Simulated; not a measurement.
`C=[CH][AlH][Cl]`, charge 0, multiplicity 1.

Problem. Give a relaxed structure at PBE0-D4/def2-TZVP. (Estimate.)

Solution. Computed: 
Z-matrix (Å, degrees):
```
C
C 1 1.335
H 1 1.087 2 121.8
H 1 1.088 2 122.6 3 180.0
Al 2 1.929 1 121.5 3 0.1
H 2 1.090 1 117.1 3 -180.0
Cl 5 2.104 2 116.6 1 -0.2
H 5 1.576 2 125.7 1 179.8
```
Point group Cs.

Wall times of runs on this molecule (8 atoms): PBE0-D4/def2-TZVP relaxation, 25 s; PBE0-D4/def2-TZVP vibrational analysis, 2.1 min. They ran on 2 threads (processor not recorded). The program was a development build.
